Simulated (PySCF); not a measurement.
C3H7NSi2, SMILES C1[SiH2][SiH2]C(=C)N=1. Heavy atoms are numbered as in [CH2:1]=[C:2]1[N:3]=[CH:4][SiH2:5][SiH2:6]1. Hydrogens are named by the atom that carries them.

Geometry: r2SCAN-D4/def2-SVP. This is a generated structure with no PubChem entry under its InChIKey; it may be hypothetical.

These are M06-2X/def2-TZVP (PySCF) values and carry that method's errors.

ESP charges are fitted to the potential on shells at 1.4 to 2.0 van der Waals radii. Atomic charges (e), one atom of each kind:

```tsv
atom	ESP fit	IAO	Löwdin	meta-Löwdin	Mulliken
C1 (CH2)	-0.61	-0.28	___	-0.22	-0.29
C2	0.42	-0.16	-0.37	-0.12	0.02
N3	-0.54	-0.23	___	-0.21	-0.16
C4 (CH)	0.16	-0.24	-0.32	-0.18	-0.19
Si5 (SiH2)	0.10	0.41	0.20	0.32	0.09
Si6 (SiH2)	0.11	0.43	___	0.33	0.11
H on C1	0.21	0.15	___	0.12	0.14
H on C4	0.08	0.15	___	0.12	0.15
H on Si5	-0.04	-0.10	-0.02	-0.07	0.00
H on Si6	-0.05	-0.10	-0.02	-0.07	0.00
```

### Question
Some entries are withheld; supply them. (An estimate is asked for; the answer gives what the named calculation found.)

### Answer

- C1 (CH2), Löwdin: -0.17
- N3, Löwdin: 0.13
- Si6 (SiH2), Löwdin: 0.24
- H on C1, Löwdin: 0.13
- H on C4, Löwdin: 0.13

### Question
Give the Mayer and Wiberg (Löwdin basis) orders of the bonds. (Estimate from the structure and the level; the computed values follow.)

### Answer

```tsv
bond	Mayer	Wiberg
C1–C2	1.77	2.06
C2–N3	1.01	1.39
N3–C4	1.85	2.21
C4–Si5	0.92	1.08
C2–Si6	0.93	1.00
Si5–Si6	0.97	1.07
```
